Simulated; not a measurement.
Reactions of `N[Si](N)(F)F`.

Program: an electronic-structure code. Geometries: PBE0-D4/def2-TZVP. ΔE: electronic, gas phase. CCSD(T)/CBS is the MP2 limit (def2-TZVPP, def2-QZVPP) plus CCSD(T) − MP2 in def2-TZVPP, frozen cores. This one scheme is used for every species. DFT in def2-TZVPP. Elements past krypton have def2 core potentials. For In, Te outer-core shells are correlated without core-valence functions, which leaves a few kJ/mol of doubt a bond. Each species was taken in one conformer, which may not be the lowest.

```
                                                                         reaction  B2PLYP (kcal/mol)  ωB97X-V (kcal/mol)  CCSD(T)/CBS(def2) (kcal/mol)
                          `N[Si](N)(F)F` + `N[SiH3]` → `N[SiH2][Si](N)(F)F` + NH₃               23.3                21.7                          22.4
                    `N[Si](N)(F)F` + `N[SiH](N)O` → `N[Si](N)(O)F` + `N[SiH](N)F`               -0.8                -1.0                          -0.8
              `N[Si](N)(F)F` + `N=C(N)[SiH2]N` → `N[SiH2][Si](N)(F)F` + `N=C(N)N`               25.3                23.0                          26.2
                       `N[Si](N)(F)F` + `OC1(O)BC1` → `N[SiH](N)F` + `OC1(O)CB1F`               12.0                12.4                          13.2
`N[Si](N)(F)F` + `[CH3][In]([NH2])[TeH]` → `N[Si](N)(N)F` + `[CH3][In]([F])[TeH]`                8.5                 7.5                           9.7
                                         `N[Si](N)(F)F` + H₂ → `N[SiH](N)F` + H–F               34.6                34.5                          34.0
                                     `N[Si](N)(F)F` + HCl → `N[Si](F)(F)Cl` + NH₃               -4.8                -5.0                          -4.8
        `N[Si](N)(F)F` + `C=C[SiH2][SiH2]F` → `C=C[Si](N)(N)F` + `F[SiH2][SiH2]F`                9.1                 8.8                           9.4
                                      `N[Si](N)(F)F` + NH₃ → `N[Si](N)(N)F` + H–F               24.8                23.9                          23.3
                        `N[Si](N)(F)F` + `N[SiH2]S` → `N[SiH2]S[Si](N)(F)F` + NH₃                1.7                 0.2                           0.2
```

Largest T1 diagnostic: 0.014, for `[CH3][In]([F])[TeH]`.

Wall times of runs on species here (2 to 13 atoms): PBE0-D4/def2-TZVPP single point (23 runs), 0.05 to 12 s each on 2 to 4 threads, plus one NVIDIA H100 GPU for 3 of the runs; CCSD(T)/def2-QZVPP single point (7 runs), 0.15 to 49 s each on 2 to 4 threads, plus one NVIDIA H100 GPU for 2 of the runs; PBE0-D4/def2-TZVP relaxation (23 runs), 0.15 s to 1.8 min each on 2 to 4 threads, plus one NVIDIA H100 GPU for 4 of the runs; PBE0-D4/def2-TZVP vibrational analysis (17 runs), 0.15 s to 6.4 min each on 2 to 4 threads, plus one NVIDIA H100 GPU for one of the runs. They ran on various AMD EPYC and Arm Neoverse processors (where recorded). Some hosts and some GPUs were shared, and the program was a development build.
